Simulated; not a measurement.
Results of a calculation; reference values are marked as such.
Question: Valence configurations of Ra I (all share [Rn]). Code: a radial shooting solver on a logarithmic mesh with Libxc functionals. Model: Dirac Kohn-Sham, PBE, spin-unpolarised, spherical densities, point nucleus; open shells fill j = l - 1/2 first. Order these by energy: 5f1 6d1; 5f1 7p1; 7s2; 5f2; 6d1 7s1; 5f1 7s1; 7s1 7p1; 6d2.

Answer: From the lowest, in eV above it: 7s2 0.000; 6d1 7s1 1.857; 7s1 7p1 2.030; 6d2 3.745; 5f1 7s1 4.433; 5f1 6d1 5.949; 5f1 7p1 6.813; 5f2 9.553. NIST lists [Rn] 7s2 as the ground configuration; this level of theory agrees among the configurations tried. The energies are those of spherical spin-averaged densities, not of single terms.

Timing: 8 timed runs behind this needed 0.22 to 0.59 s of wall time each (median 0.3 s), on one thread (processor not recorded).
